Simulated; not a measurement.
Consider the substitution at a C–S bond: `CSC[SiH2]O` + NH₃ → `NC[SiH2]O` + CH₃SH.

Computed with an electronic-structure code on PBE0-D4/def2-TZVP structures; ΔE is electronic, products minus reactants. CCSD(T)/CBS is the MP2 limit (def2-TZVPP, def2-QZVPP) plus CCSD(T) − MP2 in def2-TZVPP, frozen cores. This one scheme is used for every species. DFT in def2-TZVPP. B3LYP here is the variant with VWN-RPA as its local correlation; programs differ in this. HSE06 is defined as in plane-wave codes. Each species was taken in one conformer, which may not be the lowest.

`CSC[SiH2]O`:

Cartesian coordinates in Å:
```
C 1.347 -0.048 1.480
S -0.301 0.668 1.405
C -0.412 1.083 -0.356
Si -0.671 -0.470 -1.385
O -1.835 -1.379 -0.662
H 1.513 -0.336 2.518
H 1.440 -0.933 0.849
H 2.100 0.688 1.194
H -1.297 1.721 -0.444
H 0.450 1.685 -0.656
H 0.618 -1.211 -1.490
H -1.145 -0.145 -2.753
H -1.806 -1.322 0.300
```

NH₃:

Cartesian coordinates in Å:
```
N 0.134 0.229 -0.096
H -0.012 0.270 0.905
H -0.777 0.120 -0.525
H 0.655 -0.619 -0.285
```

`NC[SiH2]O`:

Cartesian coordinates in Å:
```
N 0.909 -0.464 -1.026
C 0.814 0.200 0.279
Si -1.022 0.433 0.623
O -1.744 -1.008 0.288
H 1.846 -0.805 -1.203
H 0.686 0.182 -1.773
H 1.395 1.129 0.369
H 1.198 -0.487 1.041
H -1.546 1.519 -0.258
H -1.299 0.791 2.037
H -1.238 -1.490 -0.377
```

CH₃SH:

```xyz
6

C     0.040   -0.365    0.326
S    -0.239    1.340   -0.199
H    -0.706   -1.040   -0.092
H    -0.059   -0.368    1.412
H     1.043   -0.704    0.068
H    -0.080    1.136   -1.516
```

**Question.** Is it downhill or uphill in electronic energy at CCSD(T)/CBS, and by how much? (Estimate.)

**Answer.** The program gave: Uphill: ΔE = +50.3 kJ/mol.

**Question.** What do these levels give: PBE-D4, B97M-V, PBE0-D4, B3LYP-D4, HSE06-D4, BHLYP-D4, B2PLYP, B3LYP, r2SCAN0, MP2/def2-TZVPP, CCSD/def2-TZVPP, HF/def2-QZVPP? (An estimate is asked.)

**Answer.** The calculation gave: PBE-D4 49.4, B97M-V 49.0, PBE0-D4 47.9, B3LYP-D4 46.3, HSE06-D4 47.9, BHLYP-D4 44.8, B2PLYP 42.6, B3LYP 37.0, r2SCAN0 46.0, MP2/def2-TZVPP 52.2, CCSD/def2-TZVPP 41.5, HF/def2-QZVPP 30.3 kJ/mol.

Largest T1 diagnostic among the species: 0.011.

In def2-TZVPP, CCSD(T) changes the Hartree–Fock value by +15.2 kJ/mol (the triples alone add +3.7 kJ/mol) and MP2 changes it by +22.3 kJ/mol. Leaving LDA and LC-ωPBE aside and taking each functional with its dispersion term where it has one, the values, not all of them listed here, spread over 9.5 kJ/mol, from CAM-B3LYP-D4 to revPBE-D4. At CCSD(T), def2-SVP lies −23.9 kJ/mol from the extrapolated value and def2-TZVPP −5.2 kJ/mol.

Wall times of runs on species here (4 to 13 atoms): revPBE-D4/def2-TZVPP single point (4 runs), 0.3 to 2.6 s each; PBE-D4/def2-TZVPP single point (4 runs), 0.4 to 3.4 s each; BHLYP-D4/def2-TZVPP single point (4 runs), 0.4 to 3.9 s each; B97M-V/def2-TZVPP single point (4 runs), 0.9 to 11 s each; PBE0-D4/def2-TZVP relaxation (4 runs), 2.4 to 76 s each; CCSD(T)/def2-TZVPP single point (4 runs), 1.4 s to 6.1 min each. They ran on 2 to 4 threads of various AMD EPYC, Arm Neoverse and Intel Xeon processors (where recorded). Some hosts were shared, and the program was a development build.
